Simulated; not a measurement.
Cost and result up the ladder for (Et2Al-mu-PSiH3)2 (C8H32Al2P2Si4) (48 atoms). Total charge 0; singlet. Geometry: PBE-D4/def2-SVP.

Cartesian coordinates in Å:
```
Al 1.881 0.370 -0.342
C 3.149 -1.139 -0.124
C 2.598 -2.441 0.478
C 2.416 2.192 -0.929
C 3.408 2.888 0.017
P 0.417 0.585 1.644
Si 0.102 2.721 2.288
Si 0.893 -0.508 3.556
Al -1.568 -0.261 0.462
C -2.928 1.176 0.280
C -3.990 0.922 -0.803
C -1.917 -2.146 0.983
C -2.937 -2.866 0.085
P -0.153 -0.307 -1.563
Si -0.058 -2.241 -2.712
Si -0.674 1.261 -3.094
H 3.589 -1.338 -1.129
H 4.001 -0.764 0.490
H 1.758 -2.856 -0.119
H 2.202 -2.287 1.506
H 3.365 -3.242 0.551
H 2.856 2.102 -1.949
H 1.507 2.821 -1.062
H 2.985 3.018 1.037
H 3.703 3.901 -0.335
H 4.345 2.305 0.137
H 1.282 3.221 3.075
H -0.071 3.555 1.051
H -1.131 2.824 3.144
H 0.545 -1.960 3.386
H 0.071 0.075 4.677
H 2.352 -0.373 3.898
H -2.404 2.138 0.082
H -3.416 1.313 1.273
H -4.721 1.755 -0.893
H -4.576 0.001 -0.603
H -3.533 0.791 -1.808
H -0.949 -2.697 0.988
H -2.261 -2.159 2.043
H -3.086 -3.931 0.370
H -3.936 -2.382 0.122
H -2.627 -2.865 -0.982
H -1.280 -2.380 -3.579
H -0.001 -3.376 -1.731
H 1.167 -2.274 -3.586
H 0.484 1.502 -4.024
H -1.866 0.829 -3.904
H -0.994 2.528 -2.353
```

The program on 2 threads of AMD EPYC 7R13 on a shared host and a share (18 GiB) of an NVIDIA H100 80GB HBM3. Times are rough, and most runs start from the orbitals of an earlier one. PBE0-D4/def2-TZVP serves as the yardstick here, not as an exact answer. Differences are given only for rows in sets of like size (and for xTB, whose basis is part of the method), since another set adds its own error. Binding counts from free atoms at the same level (Al doublet, C triplet, P quartet, Si triplet, H doublet; other spins of the atoms weren't run), without zero-point energy or a counterpoise term.

B3LYP takes the VWN-RPA correlation. HSE06 is defined as in plane-wave codes, on full-range PBE exchange. Correlated methods freeze 48 core orbitals. The rows differ in basis, and correlated rows in double-zeta sets carry the largest basis error. Single mean-field runs in def2-SVP, def2-TZVP are fitted with def2-universal-jkfit.

Correlated methods converge slowly with the basis, most of all in double-zeta sets.

| level | functions | wall time |
| --- | --- | --- |
| HF/6-31G | 240 | 6.5 s |
| PBE-D4/def2-SVP | 416 | 7.5 s |
| PBE0-D4/def2-SVP | 416 | 7.5 s |
| MP2/def2-SVP | 416 | 7.5 s |
| LDA (SPW92)/def2-TZVP | 736 | 8 s |
| B3LYP-D4/6-31G | 240 | 8 s |
| BLYP-D4/def2-TZVP | 736 | 9 s |
| PBE0-D4/def2-TZVP | 736 | 11 s |
| HSE06-D4/def2-TZVP (with forces) | 736 | 13 s |
| PBE-D4/def2-TZVP (with forces) | 736 | 17 s |
| r2SCAN-D4/def2-TZVP | 736 | 30 s |

**Question.** Estimate what each level gives for the binding energy per atom (eV).

**Answer.** 
| level | binding energy per atom (eV) | difference from PBE0-D4/def2-TZVP (eV) |
| --- | --- | --- |
| HF/6-31G | 2.51 | – |
| PBE-D4/def2-SVP | 3.67 | – |
| PBE0-D4/def2-SVP | 3.65 | – |
| MP2/def2-SVP | 3.44 | – |
| LDA (SPW92)/def2-TZVP | 4.04 | 0.42 |
| B3LYP-D4/6-31G | 3.49 | – |
| BLYP-D4/def2-TZVP | 3.59 | -0.03 |
| PBE0-D4/def2-TZVP | 3.62 | 0.00 |
| HSE06-D4/def2-TZVP (with forces) | 3.63 | 0.00 |
| PBE-D4/def2-TZVP (with forces) | 3.65 | 0.02 |
| r2SCAN-D4/def2-TZVP | 3.63 | 0.00 |
